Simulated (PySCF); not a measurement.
Dipole response of At²⁺ (astatine, charge +2)

[Xe] 4f14 5d10 6s2 6p3, high-spin 4S determinant. Computed with PySCF 2.14 in aug-cc-pwCVTZ-DK3 (11s10p8d5f1g, 125 functions), with scalar relativity by spin-free X2C-1e. Coupled (time-dependent) response in atomic units; α is the mean over directions.

| method | mean α (bohr³) | C₆ (like pair) | S(−4) |
| --- | --- | --- | --- |
| PBE0 | 15.79 | 130.7 | 43.15 |

S(−4) is the Cauchy moment in α(ω) = α(0) + S(−4) ω² + …

α(iu) at PBE0:

```json
{"u (hartree)": "0", "α(iu) (bohr³)": "15.79"}
{"u (hartree)": "0.0500", "α(iu) (bohr³)": "15.68"}
{"u (hartree)": "0.100", "α(iu) (bohr³)": "15.37"}
{"u (hartree)": "0.200", "α(iu) (bohr³)": "14.26"}
{"u (hartree)": "0.300", "α(iu) (bohr³)": "12.78"}
{"u (hartree)": "0.500", "α(iu) (bohr³)": "9.805"}
{"u (hartree)": "0.750", "α(iu) (bohr³)": "7.040"}
{"u (hartree)": "1.00", "α(iu) (bohr³)": "5.281"}
{"u (hartree)": "1.50", "α(iu) (bohr³)": "3.371"}
{"u (hartree)": "2.00", "α(iu) (bohr³)": "2.401"}
{"u (hartree)": "3.00", "α(iu) (bohr³)": "1.433"}
{"u (hartree)": "5.00", "α(iu) (bohr³)": "0.6835"}
```

A single London oscillator, α(iu) = α/(1 + u²/ω²), gives C₆ = (3/4) ω α². Matching the computed C₆ needs ω = 4 × 130.7 / (3 × 15.79²) = 0.699 hartree.

For an ion, C₆ is the dispersion term alone; charge-induced terms of lower order in 1/R come first.

Spin-orbit coupling, which splits the p, d and f shells strongly at this Z, is absent. Spin-orbit coupling is strong in this species (close to jj coupling), so the high-spin LS determinant is a model state, not a physical level.
